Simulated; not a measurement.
Input:

```yaml
crystal:
  periodic: [false, false, false]
  atoms:
    - { symbol: Si, position_ang: [0.0, 0.0, 0.0] }
    - { symbol: F, position_ang: [0.0, 0.0, 1.59] }
    - { symbol: O, position_ang: [1.5842, 0.0, -0.5594] }
    - { symbol: Si, position_ang: [2.4906, -1.3762, -0.8866] }
    - { symbol: H, position_ang: [1.6598, -2.3521, -1.5857] }
    - { symbol: H, position_ang: [3.6318, -1.0202, -1.7249] }
    - { symbol: H, position_ang: [2.9691, -1.9538, 0.366] }
    - { symbol: Cl, position_ang: [-1.0032, 1.7381, -0.7093] }
    - { symbol: Si, position_ang: [-1.0456, -1.8115, -0.7393] }
    - { symbol: H, position_ang: [-1.7029, -2.4846, 0.3772] }
    - { symbol: H, position_ang: [-2.0454, -1.4265, -1.7311] }
    - { symbol: H, position_ang: [-0.0777, -2.7173, -1.3511] }
basis:
  gaussian: { orbitals: STO-3G }
hamiltonian:
  xc: pbe0
  dispersion: d4
relax:
  f_tol: 0.02
  max_steps: 40
```

Launched with:

```bash
$ dft run input.yaml --threads 1 --pin off --max-ram 2048MiB --backend cpu --events-out ev --progress --plain --runs-dir out
```

Hardware: 1 thread of Arm Neoverse V1 (shared host).

Task: Roughly how long does this run take, and how much memory?

Result: 120 s, with a peak of 0.16 GiB, for 25 ionic steps.
